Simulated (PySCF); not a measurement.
Job file and geometry (Å, from GFN2-xTB) of an NMR shielding run on SMILES N([SiH2][Si@@H](C#C)[AsH2])(C)C, C4H12AsNSi2, GIAO PBE0/pcSseg-1 NMR shielding, non-relativistic, gas phase (PySCF); density fitting, a coarse starting grid and PySCF grid level 2 are the driver's defaults:

```
$ OMP_NUM_THREADS=1 python probes_run.py task.json out

{"job": {"kind": "nmr", "xc": "PBE0", "basis": "pcSseg-1"}, "charge": 0, "multiplicity": 1}
C      2.659652    -2.429316    -1.330608
C      2.314782    -1.487687    -0.665240
Si     1.749142     0.010918     0.281076
As     1.616693     1.714836    -1.334841
Si    -0.331511    -0.405294     1.255516
N     -1.646086    -0.050378     0.180577
C     -1.769526    -0.853895    -1.007765
C     -2.000671     1.319503    -0.069779
H      2.969365    -3.260185    -1.898541
H      2.829856     0.224956     1.271771
H      1.398665     2.753246    -0.266808
H      3.088650     1.992667    -1.288508
H     -0.552228    -1.812785     1.602883
H     -0.617041     0.440688     2.422895
H     -1.533127    -1.889311    -0.775521
H     -1.089930    -0.509908    -1.804688
H     -2.792937    -0.803034    -1.387544
H     -1.326742     1.792482    -0.809235
H     -1.953779     1.888007     0.856297
H     -3.018373     1.375169    -0.464064
```

Problem. Write the output of this run.

Solution. 
```
coarse grid: 75664 points
cycle   1  E = -3028.0770802559  dE = -1.874e-01  |g| = 8.085e-01  |ddm| = 4.140e+00
cycle   2  E = -3028.0495924158  dE =  2.749e-02  |g| = 7.340e-01  |ddm| = 1.320e+00
cycle   3  E = -3028.1385538650  dE = -8.896e-02  |g| = 2.034e-01  |ddm| = 9.384e-01
cycle   4  E = -3028.1469684020  dE = -8.415e-03  |g| = 6.386e-02  |ddm| = 2.262e-01
cycle   5  E = -3028.1476311941  dE = -6.628e-04  |g| = 2.637e-02  |ddm| = 6.819e-02
cycle   6  E = -3028.1478052261  dE = -1.740e-04  |g| = 7.485e-03  |ddm| = 2.416e-02
cycle   7  E = -3028.1478179782  dE = -1.275e-05  |g| = 1.098e-03  |ddm| = 7.935e-03
cycle   8  E = -3028.1478183425  dE = -3.643e-07  |g| = 2.753e-04  |ddm| = 1.957e-03
final grid: 157216 points
cycle   9  E = -3028.1478192665  dE = -9.173e-08  |g| = 3.504e-04  |ddm| = 2.605e-03
cycle  10  E = -3028.1478192206  dE =  4.595e-08  |g| = 5.590e-04  |ddm| = 9.307e-04
cycle  11  E = -3028.1478192951  dE = -7.450e-08  |g| = 1.243e-04  |ddm| = 5.197e-04
cycle  12  E = -3028.1478192991  dE = -4.036e-09  |g| = 1.644e-05  |ddm| = 1.188e-04
cycle  13  E = -3028.1478192992  dE = -5.002e-11  |g| = 7.838e-06  |ddm| = 2.348e-05
converged SCF energy = -3028.1478192992

GIAO shielding tensors (ppm)
atom      isotropic    diamagn.    paramagn.     s11        s22        s33       span
  0 C       79.462     260.750    -181.288     -1.493      0.263    239.618    241.111
  1 C       98.246     261.676    -163.431     -0.719      4.521    290.935    291.654
  2 Si     431.180     880.487    -449.308    403.846    425.409    464.284     60.438
  3 As    1973.851    2878.284    -904.433   1848.279   1961.626   2111.648    263.369
  4 Si     382.204     881.621    -499.418    339.335    346.919    460.356    121.021
  5 N      249.530     327.952     -78.422    228.201    253.039    267.349     39.148
  6 C      143.725     248.132    -104.406    121.022    127.400    182.754     61.733
  7 C      142.132     246.920    -104.788    119.503    124.937    181.955     62.452
  8 H       29.543      33.292      -3.749     24.432     24.529     39.668     15.236
  9 H       26.746      28.135      -1.389     23.029     24.509     32.700      9.671
 10 H       29.744      30.025      -0.281     22.316     25.194     41.723     19.407
 11 H       29.234      28.342       0.892     21.183     23.618     42.902     21.719
 12 H       26.607      30.706      -4.099     22.667     25.340     31.813      9.147
 13 H       26.830      30.788      -3.957     23.191     25.441     31.858      8.667
 14 H       28.806      31.494      -2.688     25.162     26.734     34.522      9.359
 15 H       28.891      32.027      -3.136     23.788     29.679     33.205      9.417
 16 H       29.175      29.690      -0.515     24.634     26.447     36.443     11.809
 17 H       28.963      31.278      -2.315     22.146     30.386     34.358     12.212
 18 H       28.936      30.497      -1.561     25.746     26.360     34.703      8.957
 19 H       29.211      29.021       0.190     24.568     26.643     36.422     11.854
```

Relativistic effects, spin–orbit coupling among them, are left out; they matter for As and for the light atoms bonded to it.

Size and cost of the density-fitted run: 234 basis functions, 3.5 min wall time (3 min CPU) on 1 thread of an Intel Xeon, shared host; peak memory 1.1 GiB.
